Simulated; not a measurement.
Reactions of `O=C[NH][SnH2][OH]`.

Calculated with an electronic-structure code (gas phase, PBE0-D4/def2-TZVP geometries, no zero-point term in ΔE). CCSD(T)/CBS adds triple-zeta CCSD(T) − MP2 to the extrapolated MP2 energy (def2 sets, frozen cores). This one scheme is used for every species, atoms too. Functionals use def2-TZVPP. No spin–orbit coupling; open shells (•) take unrestricted orbitals. Spin–orbit coupling would lower the free atoms: a little for C, O; strongly for Sn. Elements past krypton have def2 core potentials. Bonds to Br, Ga, Sn are less sure, by a few kJ/mol each and by 10 to 20 or more in all where they break to atoms, as the def2 sets lack core-valence functions. Scalar relativity is left out up to krypton. Each species was taken in one conformer, which may not be the lowest.

| reaction | CCSD(T)/CBS(def2) (kJ/mol) |
| --- | --- |
| `O=C[NH][SnH2][OH]` + CH₃OH → `C[O][SnH2][OH]` + `NC=O` | 16 |
| `O=C[NH][SnH2][OH]` → C• + 5 H• + N• + 2 O• + Sn• | 3557 |
| `O=C[NH][SnH2][OH]` + `[SH][GaH2]` → `O=C[S][GaH2]` + `[NH2][SnH2][OH]` | ? |
| `O=C[NH][SnH2][OH]` + HCl → `[OH][SnH2][Cl]` + `NC=O` | -59 |
| `O=C[NH][SnH2][OH]` + `O[SiH3]` → `[OH][SnH2][O][SiH3]` + `NC=O` | -12 |
| `O=C[NH][SnH2][OH]` + H₂S → `[OH][SnH2][SH]` + `NC=O` | ? |
| `O=C[NH][SnH2][OH]` + `OC(F)(F)F` → `O=COC(F)(F)F` + `[NH2][SnH2][OH]` | 83 |
| `O=C[NH][SnH2][OH]` + HBr → `[OH][SnH2][Br]` + `NC=O` | ? |
| `O=C[NH][SnH2][OH]` + CH₃NH₂ → `C[NH][SnH2][OH]` + `NC=O` | 36 |

Question: Fill in the missing values. (An estimate is asked.)

Answer: the program gave: `O=C[NH][SnH2][OH]` + `[SH][GaH2]` → `O=C[S][GaH2]` + `[NH2][SnH2][OH]`: +82.7 kJ/mol; `O=C[NH][SnH2][OH]` + H₂S → `[OH][SnH2][SH]` + `NC=O`: -29.5 kJ/mol; `O=C[NH][SnH2][OH]` + HBr → `[OH][SnH2][Br]` + `NC=O`: -74.2 kJ/mol.

Largest T1 diagnostic: 0.016, for `O=C[S][GaH2]`.

Wall-clock times of runs on species here (2 to 11 atoms): PBE0-D4/def2-TZVPP single point (19 runs), 0.2 to 4.2 s each; PBE0-D4/def2-TZVP vibrational analysis (16 runs), 1.5 s to 2.2 min each. They ran on 2 to 4 threads of various AMD EPYC and Arm Neoverse processors (where recorded). Some hosts were shared, and the program was a development build.
